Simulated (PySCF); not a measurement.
C2H6ClFOSi, SMILES C[C@H](O)[Si@H](F)Cl. Atoms are numbered in the order given.

```xyz
12

C     -2.0894    -0.3466    -0.9137
C     -1.1397    -0.7861     0.1911
O     -1.3820    -0.1281     1.4119
Si     0.6554    -0.4457    -0.2608
F      1.6332    -0.9606     0.9205
Cl     0.9424     1.5738    -0.4992
H     -2.0170     0.7398    -1.0738
H     -3.1330    -0.5836    -0.6456
H     -1.8734    -0.8564    -1.8663
H     -1.2090    -1.8911     0.3060
H     -2.2875    -0.3152     1.6835
H      1.0561    -1.1408    -1.5098
```

Coordinates come from a PBE0-D3(BJ)/def2-SVP optimisation. The structure was generated by enumeration; whether it is a known compound was not checked. The values are those of a single conformer.

The numbers are results of PySCF with PBE/def2-TZVP, not measurements.

ESP charges are fitted to the potential on shells at 1.4 to 2.0 van der Waals radii. Atomic charges (e):

```csv
atom,Mulliken,Löwdin,meta-Löwdin,IAO,ESP fit
C1,-0.39,-0.32,-0.36,-0.45,-0.58
C2,0.01,-0.51,-0.12,-0.20,0.26
O3,-0.40,0.02,-0.52,-0.54,-0.57
Si4,0.57,-0.12,1.05,1.20,0.28
F5,-0.27,0.02,-0.47,-0.51,-0.18
Cl6,-0.21,0.26,-0.27,-0.30,-0.10
H7,0.14,0.13,0.12,0.15,0.16
H8,0.12,0.12,0.11,0.14,0.15
H9,0.12,0.13,0.12,0.15,0.16
H10,0.08,0.14,0.10,0.13,0.05
H11,0.29,0.17,0.34,0.36,0.39
H12,-0.04,-0.03,-0.11,-0.14,-0.04
```

Computed Mayer and Wiberg (Löwdin basis) orders of the bonds:
```json
[
 {"bond": "C1–C2", "Mayer": "0.98", "Wiberg": "1.30"},
 {"bond": "C2–O3", "Mayer": "1.01", "Wiberg": "1.59"},
 {"bond": "C2–Si4", "Mayer": "0.94", "Wiberg": "1.05"},
 {"bond": "Si4–F5", "Mayer": "1.16", "Wiberg": "1.74"},
 {"bond": "Si4–Cl6", "Mayer": "1.20", "Wiberg": "1.85"},
 {"bond": "C1–H7", "Mayer": "0.96", "Wiberg": "0.90"},
 {"bond": "C1–H8", "Mayer": "0.95", "Wiberg": "0.89"},
 {"bond": "C1–H9", "Mayer": "0.95", "Wiberg": "0.89"},
 {"bond": "C2–H10", "Mayer": "0.91", "Wiberg": "0.81"},
 {"bond": "O3–H11", "Mayer": "0.89", "Wiberg": "1.01"},
 {"bond": "Si4–H12", "Mayer": "0.91", "Wiberg": "0.91"}
]
```
